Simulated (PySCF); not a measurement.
C4H5BO2, SMILES C#CB(O)C(C)=O. Heavy atoms are numbered as in [CH:1]#[C:2][B:3]([OH:4])[C:5]([CH3:6])=[O:7]. Hydrogens are named by the atom that carries them.

Geometry optimised at r2SCAN-D4/def2-SVP. The structure was generated by enumeration, and PubChem lists no compound with its InChIKey, so it may never have been made. The values are those of a single conformer.

Computed with PBE/def2-TZVP run with PySCF.

ESP charges are fitted to the potential on shells at 1.4 to 2.0 van der Waals radii. Atomic charges (e), one atom of each kind:

```json
[
 {"atom": "C1 (CH)", "meta-Löwdin": "-0.15", "Löwdin": "-0.04", "Mulliken": "-0.25", "ESP fit": "-0.28", "IAO": "-0.18"},
 {"atom": "C2", "meta-Löwdin": "___", "Löwdin": "0.00", "Mulliken": "-0.01", "ESP fit": "-0.24", "IAO": "-0.15"},
 {"atom": "B3", "meta-Löwdin": "___", "Löwdin": "-0.65", "Mulliken": "0.10", "ESP fit": "0.36", "IAO": "0.29"},
 {"atom": "O4 (OH)", "meta-Löwdin": "___", "Löwdin": "0.26", "Mulliken": "-0.31", "ESP fit": "-0.61", "IAO": "-0.48"},
 {"atom": "C5", "meta-Löwdin": "___", "Löwdin": "-0.27", "Mulliken": "0.16", "ESP fit": "0.63", "IAO": "0.27"},
 {"atom": "C6 (CH3)", "meta-Löwdin": "-0.39", "Löwdin": "-0.27", "Mulliken": "-0.33", "ESP fit": "-0.66", "IAO": "-0.48"},
 {"atom": "O7", "meta-Löwdin": "-0.36", "Löwdin": "0.19", "Mulliken": "-0.25", "ESP fit": "-0.47", "IAO": "-0.37"},
 {"atom": "H on C1", "meta-Löwdin": "___", "Löwdin": "0.13", "Mulliken": "0.17", "ESP fit": "0.29", "IAO": "0.21"},
 {"atom": "H on O4", "meta-Löwdin": "0.36", "Löwdin": "0.22", "Mulliken": "0.32", "ESP fit": "0.45", "IAO": "0.38"},
 {"atom": "H on C6", "meta-Löwdin": "0.13", "Löwdin": "0.13", "Mulliken": "0.12", "ESP fit": "0.19", "IAO": "0.17"}
]
```

Problem. Complete the blanks. (An estimate is asked for; the answer gives what the named calculation found.)

Solution. 
- C2, meta-Löwdin: -0.12
- B3, meta-Löwdin: 0.22
- O4 (OH), meta-Löwdin: -0.44
- C5, meta-Löwdin: 0.29
- H on C1, meta-Löwdin: 0.18

Problem. Give the Mayer and Wiberg (Löwdin basis) orders of the bonds. (Estimate from the structure and the level; the computed values follow.)

Solution. 
```tsv
bond	Mayer	Wiberg
C1–C2	2.73	2.84
C2–B3	1.14	1.23
B3–O4	1.46	2.01
B3–C5	0.91	1.02
C5–C6	0.95	1.28
C5–O7	1.99	2.57
```
